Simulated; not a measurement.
A geometry optimisation was started from the structure below. [digermane]+ (intended: bonds 1 Ge–Ge, 6 Ge–H), bond Ge2-H8 stretched by 0.5 A.

```xyz
8

Ge    -1.1986     0.1139     0.0362
Ge     1.1493    -0.1229     0.0767
H     -1.8513    -0.7083    -1.0338
H     -1.6552     1.5213    -0.1920
H     -1.8451    -0.3190     1.3167
H      1.5971    -1.4622     0.5799
H      1.8263     0.8917     0.9461
H      1.9775     0.0858    -1.7299
```
Charge +1, spin multiplicity 2.

The numbers are results of PBE0/def2-TZVP, unrestricted, not measurements.

After 15 energy evaluations the energy has fallen by 46.9 kcal/mol and the intended bonds are there. Against the start: Newly counted as bonds: Ge2–H8 (2.00 → 1.52 Å). The end point (D3d): minimum.

Final geometry:
Bond lengths (Å): Ge1–Ge2 2.799, Ge1–H3 1.524, Ge1–H4 1.524, Ge1–H5 1.524, Ge2–H6 1.524, Ge2–H7 1.524, Ge2–H8 1.524; angles (°): Ge2–Ge1–H3 97.4, Ge2–Ge1–H4 97.4, Ge2–Ge1–H5 97.4, H3–Ge1–H4 118.4, H3–Ge1–H5 118.4, H4–Ge1–H5 118.4, Ge1–Ge2–H6 97.4, Ge1–Ge2–H7 97.4, Ge1–Ge2–H8 97.3, H6–Ge2–H7 118.4, H6–Ge2–H8 118.4, H7–Ge2–H8 118.4.

At the end point <S²> = 0.75. Bonds are judged by distance (1.2 times the sum of covalent radii, 1.32 for bridging hydrogen, 1.5 where pieces are held stiffly; atoms across a flat four-ring of two O, N, S or halogen bridges, and doubly bridged s-block atoms, are not joined).
